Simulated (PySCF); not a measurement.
## $^{31}$P chemical shifts

Method: GIAO PBE0/pcSseg-1 shieldings, coordinates at the GFN2-xTB level, in PySCF (one averaged value for each set of equivalent atoms, single conformer, no relativistic terms, gas phase).

Shieldings were converted by a linear fit to measured shifts: $^{31}$P: δ = 270.09 − 0.828σ (rms 18.1 ppm, 64 shifts vs H3PO4, solution or neat liquid). A few per cent of atoms miss by over 2 rms, more outside the fitted compound classes.

Task: Give the $^{31}$P shifts of `O=[P@H]1C=C(C(F)(F)F)C([SiH3])=C1F`.

Result: 
```tsv
compound	environment	δ (ppm)
O=[P@H]1C=C(C(F)(F)F)C([SiH3])=C1F	phosphorus bonded to 2 C, O, H, in a 5-membered ring	-12.4
```

Task: Order these by $^{31}$P shift, lowest first.
A. C=C[P@](C)(=O)CO
B. C=CC[P@@](C)(=O)O
C. CC(=O)C[P@H](C)=O
D. CSc1ccpc(F)n1
E. CN(C)c1cpcs1

Result: C (-3.8 ppm, phosphorus bonded to 2 C, O, H), A (13.0 ppm, phosphorus bonded to 3 C, O), B (38.2 ppm, phosphorus bonded to 2 C, 2 O), D (95.1 ppm, phosphorus bonded to 2 C, in a 6-membered ring), E (205.0 ppm, phosphorus bonded to 2 C, in a 5-membered ring).

Cost: 6 timed runs behind this (PBE0/pcSseg-1 NMR shielding; inputs of 14 to 17 atoms) needed 21 to 74 s of wall time each (median 48 s), on one thread of Arm Neoverse V1 or Arm Neoverse V2 (where recorded). Some hosts were shared with other jobs.
